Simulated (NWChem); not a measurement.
```tsv
	SMILES	formula	geometry optimised at
A	[F][Be][SiH3]	BeSiH3F	PBE0/def2-SVP
B	OC[Si@@H](F)Cl	CH4ClFOSi	B3LYP/6-31G* (spherical d)
C	O=CO[SiH2]Cl	CH3ClO2Si	PBE0/def2-SVP
D	[AlH2][SiH3]	AlSiH5	PBE-D3(BJ)/def2-SVP
```

Question: Rank by lowest singlet excitation energy, lowest first, as NWChem gives it at B3LYP/6-31+G*, TDA. Flexible species stand in one conformer each, which need not be the lowest.

Answer: D (4.14 eV), C (5.71 eV), B (6.00 eV), A (6.62 eV)
